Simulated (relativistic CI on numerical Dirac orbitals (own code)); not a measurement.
Radial Dirac CI calculation of Lv²⁺.

Command:

```sh
python run_levels.py task.json out
```

Input:

```
atom Lv  Z=116  charge=2  electrons=114
nucleus A=293  rms_radius_fm=6.1226
hamiltonian dirac-coulomb  breit=on  qed=off  c_scale=1
orbitals kli  potential=per-configuration
slater_scale 1
correlation none
mixing on
grid step=0.0125 r_max=107.9
scf mixing=0.4 start=green max_iterations=150 tolerance=2e-08 node_fill=0.05
configurations
  [Rn] 5f14 6d10 7s2 7p2
  [Rn] 5f14 6d10 7s2 7p 7d
end
```

Output:

```
SCF 1: [Rn] 5f14 6d10 7s2 7p2
 iter      energy (Ha)   residual   last orbital (Ha)
    1    -52135.136336   3.60e+00     -1.32813
    2    -52195.967819   1.69e+00     -0.88161
    3    -52204.090479   6.02e-01     -0.78905
    4    -52205.343843   1.06e-01     -0.80480
    5    -52205.356461   3.36e-02     -0.79487
    6    -52205.360896   1.12e-02     -0.78876
    7    -52205.364745   4.11e-03     -0.79155
    8    -52205.363847   3.22e-04     -0.79074
    9    -52205.363948   5.51e-05     -0.79072
   10    -52205.363957   4.72e-06     -0.79074
   11    -52205.363957   7.14e-07     -0.79074
   12    -52205.363957   1.01e-07     -0.79074
   13    -52205.363957   1.50e-09     -0.79074
SCF 2: [Rn] 5f14 6d10 7s2 7p 7d
 iter      energy (Ha)   residual   last orbital (Ha)
    1    -52135.244729   3.60e+00     -0.64804
    2    -52195.501225   1.69e+00     -0.46597
    3    -52203.634631   6.03e-01     -0.43113
    4    -52204.884269   9.92e-02     -0.43387
    5    -52204.894642   3.38e-02     -0.43057
    6    -52204.899445   1.12e-02     -0.42794
    7    -52204.903116   3.97e-03     -0.42882
    8    -52204.902349   7.86e-05     -0.42856
    9    -52204.902372   1.19e-04     -0.42853
   10    -52204.902395   2.34e-06     -0.42854
   11    -52204.902395   1.12e-06     -0.42854
   12    -52204.902395   3.54e-08     -0.42854
   13    -52204.902395   3.43e-09     -0.42854
orbital energies (Ha): 6s -7.6474  6p1/2 -6.0255  6p3/2 -3.7417  6d3/2 -1.8166  6d5/2 -1.6120  7s -1.4960  7p1/2 -1.0875  7p3/2 -0.7907
configuration averages (Ha): Dirac-Coulomb, Breit, QED
  7p2                         -52205.363957   92.089348    0.000000
  7p 7d                       -52204.902395   92.087745    0.000000
levels: no., configuration, term, J, E (cm-1), weight
   1 7p2                    3P   0                0.0  0.73
   2 7p2                    3P   1            61547.6  1.00
   3 7p2                    1D   2            66808.0  0.61
   4 7p 7d                  3F*  2           135997.7  0.75
   5 7p2                    3P   2           136995.5  0.61
   6 7p 7d                  3D*  1           141498.7  0.54
   7 7p 7d                  3P*  2           141699.7  0.46
   8 7p 7d                  3F*  3           142148.0  0.51
   9 7p2                    1S   0           149656.1  0.73
  10 7p 7d                  1D*  2           210898.9  0.54
  11 7p 7d                  3F*  4           211893.9  1.00
  12 7p 7d                  3D*  3           213796.8  0.50
  13 7p 7d                  3P*  0           215963.8  1.00
  14 7p 7d                  3P*  1           216220.1  0.71
lowest total energy -52113.685688 Ha
end: converged
```

Against the reference input this run has: QED terms off. The reference run ends at -52049.114746 Ha with Breit and QED terms.

With so few configurations and no correlation, terms lie too far apart (by 10 to 50 % or more near neutrality), their order can be wrong, and levels of other configurations are missing.
